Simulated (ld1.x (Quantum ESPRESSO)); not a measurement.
N PAW: all-electron and pseudo phase curves

- Element: nitrogen
- Generator: ld1.x (Quantum ESPRESSO) 7.5
- Type: PAW
- Functional: PBE
- Relativity: scalar-relativistic
- Frozen core: [He]
- Valence charge: 5
- Reference configuration: 2s2 2p3
- Partial waves: 2s (bound): rcut 0.85, rcutus 1.15 bohr; 2s channel at -0.95 Ry: rcut 0.85, rcutus 1.15 bohr; 2p (bound): rcut 1.15, rcutus 1.35 bohr; 2p channel at 3.1 Ry: rcut 1.15, rcutus 1.35 bohr; 3d channel at -0.1 Ry: rcut 1.00, rcutus 1.25 bohr; 3d channel at 1.55 Ry: rcut 1.00, rcutus 1.25 bohr
- Local potential: all-electron potential smoothed inside 1.15 bohr (lloc = -1)
- Core correction: Bessel-smoothed model core, default radius (core density twice the valence density)
- Augmentation charge: BESSEL, radius 0.85 bohr

The phase is arctan(r·u′/u) with u = r·R(r), unwrapped; energies in Ry, scanned from -3 to 5 Ry. A pole is an energy at which the radial function vanishes at the test radius. The pseudo phase is shifted by a multiple of π to meet the all-electron one at the reference energy, and phase errors are pseudo minus all-electron; the curves can meet again beyond the range given. Levels narrower than the energy grid can be missing from the lists of poles.

Problem. For each channel, where are the poles, and over which energies does the pseudopotential scatter like the atom?

Solution.

```tsv
channel	radius (bohr)	reference energy (Ry)	poles, all-electron	poles, pseudo	unbroken range about the reference energy with phases within 0.05 rad	phase error 1 Ry above the reference energy (rad)
s	1.51	-1.37	1.18	1.18	the whole range	-0.000
p	1.51	-0.52	1.55	1.55	the whole range	+0.000
d	1.51	-0.10	none	none	the whole range	+0.000
```

Phases in the p channel:

```json
{"E (Ry)": "-3.00", "all-electron": "1.089", "pseudo": "1.089"}
{"E (Ry)": "-2.52", "all-electron": "1.012", "pseudo": "1.012"}
{"E (Ry)": "-2.04", "all-electron": "0.888", "pseudo": "0.888"}
{"E (Ry)": "-1.56", "all-electron": "0.668", "pseudo": "0.668"}
{"E (Ry)": "-1.08", "all-electron": "0.231", "pseudo": "0.231"}
{"E (Ry)": "-0.60", "all-electron": "-0.469", "pseudo": "-0.469"}
{"E (Ry)": "-0.12", "all-electron": "-1.010", "pseudo": "-1.010"}
{"E (Ry)": "0.36", "all-electron": "-1.288", "pseudo": "-1.288"}
{"E (Ry)": "0.84", "all-electron": "-1.439", "pseudo": "-1.439"}
{"E (Ry)": "1.32", "all-electron": "-1.535", "pseudo": "-1.535"}
{"E (Ry)": "1.80", "all-electron": "-1.604", "pseudo": "-1.604"}
{"E (Ry)": "2.28", "all-electron": "-1.659", "pseudo": "-1.659"}
{"E (Ry)": "2.76", "all-electron": "-1.707", "pseudo": "-1.707"}
{"E (Ry)": "3.24", "all-electron": "-1.753", "pseudo": "-1.753"}
{"E (Ry)": "3.72", "all-electron": "-1.799", "pseudo": "-1.799"}
{"E (Ry)": "4.20", "all-electron": "-1.849", "pseudo": "-1.849"}
{"E (Ry)": "4.68", "all-electron": "-1.906", "pseudo": "-1.906"}
```

The calculation behind this took 0.7 s (wall time) on one thread (processor not recorded).
